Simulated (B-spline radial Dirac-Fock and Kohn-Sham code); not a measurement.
The computed values come from a radial B-spline solver: Dirac-Fock (average of configuration) total-energy differences with a finite nucleus, the Breit interaction including its frequency dependence, and self-energy and vacuum-polarisation corrections. Correlation and solid-state effects are left out.

**Question.** Identify the element and charge state from the binding energies below (tabulated ground configuration; the least bound level is included).

| level | binding energy (eV) |
| --- | --- |
| K | 1374.1 |
| L1 | 147.9 |
| L2,3 | 110.0 |

**Answer.** Mg³⁺: Z = 12 with 9 electrons, [He] 2s2 2p5. The hydrogen-like estimate √(E/Ry) = 10.0 for the K level lies 2.0 below Z; the outermost level, at 110.0 eV, fixes the charge.

**Question.** Identify the element and charge state from the binding energies below (tabulated ground configuration; the least bound level is included).

```csv
level,binding energy (eV)
K,170244.5
L1,40963.0
L3,32413.1
M1,16300.0
"M2,3",14587.6
```

**Answer.** Db⁹⁰⁺: Z = 105 with 15 electrons, [Ne] 3s2 3p3. The hydrogen-like estimate √(E/Ry) = 111.9 for the K level lies 6.9 above Z (screening lowers it, relativity raises it); the outermost level, at 14587.6 eV, fixes the charge.
